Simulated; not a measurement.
Consider the redistribution: `C[Se]BCF` + `CO[SiH](O)F` → `CO[SiH](F)[Se]C` + `OBCF`.

Gas-phase electronic energies from the program, PBE0-D4/def2-TZVP geometries. CCSD(T)/CBS is the MP2 limit (def2-TZVPP, def2-QZVPP) plus CCSD(T) − MP2 in def2-TZVPP, frozen cores. For Se outer-core shells are correlated without core-valence functions, which leaves a few kJ/mol of doubt a bond. Scalar relativity is left out up to krypton. Each species was taken in one conformer, which may not be the lowest.

```
          species  CCSD(T)/CBS(def2) energy (Eh)
       `C[Se]BCF`                    -2605.01506
    `CO[SiH](O)F`                     -580.44380
`CO[SiH](F)[Se]C`                    -2945.20041
           `OBCF`                     -240.25532
```

Question: Work out ΔE.

Answer: ΔE = (-2945.20041) + (-240.25532) − (-2605.01506) − (-580.44380) = 0.00313 Eh = +8.2 kJ/mol.

Largest T1 diagnostic among the species: 0.012.

The D4 term adds −3.8 kJ/mol with B3LYP and −2.2 kJ/mol with PBE0; it sums over pairs of atoms, weighted by their polarisabilities, and B3LYP, whose exchange is more repulsive, gets the larger term. In def2-TZVPP, CCSD(T) changes the Hartree–Fock value by +4.0 kJ/mol (the triples alone add +0.2 kJ/mol) and MP2 changes it by +4.3 kJ/mol.

B3LYP here is the variant with VWN-RPA as its local correlation; programs differ in this.

Wall-clock times of runs on species here (8 to 13 atoms): PBE0-D4/def2-TZVPP single point (4 runs), 2.2 to 3.3 s each on 2 to 4 threads, plus one NVIDIA H100 GPU for one of the runs; PBE0-D4/def2-TZVP vibrational analysis (2 runs), 84 s to 1.8 min each on 2 to 4 threads. They ran on AMD EPYC 7R13 or Arm Neoverse V1 (where recorded). Some hosts and some GPUs were shared, and the program was a development build.
